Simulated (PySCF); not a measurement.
Computed XPS line lists of a few unrelated compounds.

Theory: delta-SCF UKS SCAN, pcX-2 on the ionised atom, pcseg-1 elsewhere, spin-free X2C in PySCF. Geometries: PBE0-D3(BJ)/def2-SVP; isolated species, one conformer each.

Line lists (1s up to Mg, 2p3/2 beyond, nothing for Ga or Se; areas count atoms within a level, one atom standing for each set equivalent by bonding):
1. O 1s: 539.02 eV; F 1s: 692.81 eV
2. C 1s: 295.30 eV; N 1s: 405.78 eV; O 1s: 539.64 eV
3. Be 1s: 123.46 eV; C 1s: 292.50 eV; N 1s: 406.36 eV

Structures:
A. `O=[Se](F)F` (SeOF2)
B. `N#[C][Be][C]#N` (Be(CN)2)
C. `O=C=[N][Ga]([N]=C=O)[N]=C=O` (Ga(NCO)3)

**Question.** Match each list to its structure.

**Answer.** 
- 1 = A: no other candidate has this set of levels. O 1s: 539.02 oxygen bonded to Se; F 1s: 692.81 fluorine bonded to Se (×2).
- 2 = C: no other candidate has this set of levels. C 1s: 295.30 carbon bonded to N and O (×3); N 1s: 405.78 nitrogen bonded to C and Ga (×3); O 1s: 539.64 oxygen bonded to C (×3).
- 3 = B: no other candidate has this set of levels. Be 1s: 123.46 beryllium bonded to 2 C; C 1s: 292.50 carbon bonded to Be and N (×2); N 1s: 406.36 nitrogen bonded to C (×2).

Time and hardware: 3 timed runs behind this (inputs of 4 to 10 atoms) took 3.5 to 23 s of wall time each, on one thread of Arm Neoverse V2 (where recorded). Some hosts were shared, so the times are rough.
